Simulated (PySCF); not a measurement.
# Telling isomers of C7H12O2 apart by NMR

PySCF calculation with σ from GIAO-PBE0/pcSseg-1 and coordinates at the GFN2-xTB level; in vacuum, one computed conformer, no relativistic terms, averaged over atoms made equivalent by symmetry, fast rotation or ring inversion.

References, each an isolated molecule treated in the same way: 1H and 13C against TMS. Where no couplings were computed, multiplicities follow the n + 1 count of equivalent neighbours, and m marks all less simple cases (inequivalent or close neighbours, rings, F or P nearby). Shifts are as computed. Against solution values, carbons near 30 ppm lie about +3 ppm off and those near 130 ppm about +5 ppm. Of 1211 compounds with measured shifts, 218 miss one by over three times the rms of a fit or turn the order of signals round; such compounds aren't used in these exercises.

(1) Tabulate the signals of `COC1CCC(=O)CC1`, `C=C(OC)C(=O)CCC` and their relative energies.

(2) What is the quickest way to tell COC1CCC(=O)CC1 from C=C(OC)C(=O)CCC?

Results:

(1) 
| SMILES | carbon types | δC | δH | E rel. (kcal/mol) |
| --- | --- | --- | --- | --- |
| COC1CCC(=O)CC1 | 1×C 1×CH 4×CH2 1×CH3 | 214.1, 77.7, 58.5, 40.0, 35.0 | 3.65 (s, 3H), 3.42 (m, 1H), 2.86 (m, 2H), 2.40 (m, 2H), 2.05 (m, 2H), 1.60 (m, 2H) | 0.0 |
| C=C(OC)C(=O)CCC | 2×C 3×CH2 2×CH3 | 202.1, 167.0, 95.2, 56.3, 45.8, 20.4, 15.8 | 5.81 (br s, 1H), 4.32 (br s, 1H), 3.79 (s, 3H), 2.60 (t, 2H), 1.59 (m, 2H), 1.01 (t, 3H) | 16.8 |

Energies are electronic energies at PBE0/pcSseg-1 on these geometries, without zero-point or thermal terms, each for the one conformer computed, which needn't be the lowest.

(2) Count the carbon signals: 5 against 7. The first has an sp3 CH bonded to O at 77.7 ppm, the second a β carbon of a C=C–C=O unit (CH2) at 95.2 ppm. Their most deshielded carbons lie at 214.1 and 202.1 ppm. In the proton spectra the most deshielded non-exchanging signals are 3.65 (s, 3H) and 5.81 (br s, 1H).

Cost: of two timed runs behind this (PBE0/pcSseg-1 NMR shielding; inputs of 21 atoms), the shorter took 38 s of wall time and the longer 90 s, on one thread of Arm Neoverse V1 or Intel Xeon at 2.7 GHz. The hosts were shared, so the times are rough.
